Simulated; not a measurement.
Results of a calculation; reference values are marked as such.
Isoelectronic series with 76 electrons, each ion in its NIST ground configuration. Level of theory: non-relativistic Kohn-Sham, r2SCAN, spin-polarised, spherical densities, point nucleus; open shells are filled with parallel spins first (spin-orbit coupling, left out, can overturn this in heavy ions); meta-GGA in the generalised Kohn-Sham scheme (a radial shooting solver on a logarithmic mesh with Libxc functionals). Total energies (hartree) and mean radii <r> (bohr):

ion    configuration  E (hartree)  5d down   5d up  5p down
Rf28+  [Xe] 4f14 5d8  -34032.1537   0.6212  0.6210   0.5995
Db29+  [Xe] 4f14 5d8  -34791.7040   0.6093  0.6090   0.5892
Sg30+  [Xe] 4f14 5d8  -35559.9221   0.5978  0.5975   0.5793
Bh31+  [Xe] 4f14 5d8  -36336.8068   0.5867  0.5865   0.5697
Hs32+  [Xe] 4f14 5d8  -37122.3568   0.5761  0.5759   0.5604
Mt33+  [Xe] 4f14 5d8  -37916.5712   0.5659  0.5657   0.5514
Ds34+  [Xe] 4f14 5d8  -38719.4488   0.5561  0.5559   0.5428

Cost: 7 timed runs behind this took 0.21 to 0.22 s of wall time each (median 0.22 s), on one thread (processor not recorded).
